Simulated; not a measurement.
All-electron atom: Th LXII in [Ar] 3d10 4s1 (the NIST ground configuration).

Method: Dirac Kohn-Sham, exchange-only PBE, spin-unpolarised, spherical densities, finite nucleus; Fermi nuclear charge, rms radius 5.7848 fm; computed with a radial shooting solver on a logarithmic mesh with Libxc functionals.

Energy parts (eV):
total: -634869.75
kinetic: 782121.82
electron-nucleus: -1508464.18
Hartree: 99981.29
exchange: -8508.68

Orbitals (lengths in bohr, moments of r in powers of bohr; r(max) is where P^2 peaks; r(90%) holds 90 % of the orbital's charge):
orbital  occ.  eigenvalue (eV)    r(max)  r(90%)      <r^2>  <1/r>  small-component weight
1s1/2       2        -113457.2  0.008452  0.0261  0.0002786  117.8                1.21e-01
2s1/2       2        -24019.23   0.05014  0.0921   0.004099  29.73                2.85e-02
2p1/2       2        -23319.67   0.03595  0.0799   0.002832  29.70                2.86e-02
2p3/2       4        -19866.81   0.04460  0.0929   0.003987  22.28                2.45e-02
3s1/2       2        -8586.641    0.1400   0.219    0.02556  11.08                1.01e-02
3p1/2       2        -8276.049    0.1296   0.211    0.02289  10.99                1.01e-02
3p3/2       4        -7447.117    0.1461   0.233    0.02836  9.037                8.93e-03
3d3/2       4        -6963.921    0.1121   0.208    0.02111  8.913                8.75e-03
3d5/2       6        -6790.258    0.1165   0.214    0.02255  8.509                8.46e-03
4s1/2       1        -4290.081    0.2925   0.415    0.09703  5.436                4.74e-03

The highest occupied level is 4s1/2 at -4290.1 eV. Summed over all electrons, <r^2> = 0.5575 bohr^2, which gives a Langevin (diamagnetic) susceptibility term of -0.442 x 10^-6 cm^3/mol. For comparison, the ionisation energy in NIST's Atomic Spectra Database is 4313 eV (semi-empirical). In exact Kohn-Sham theory the highest level is minus the ionisation energy, but local and semilocal functionals leave it too shallow, through self-interaction and a potential that decays too fast; potentials with the right tail come closer. The electron density at the nucleus is 5.195e+06 e/bohr^3. The density falls to 0.001 e/bohr^3 at r = 0.69 bohr.

Beside tabulated values, note that spin-unpolarised runs miss the spin-polarisation part of the exchange energy of open shells.

Cost: the calculation behind this needed 0.06 s (wall time) on one thread (processor not recorded).
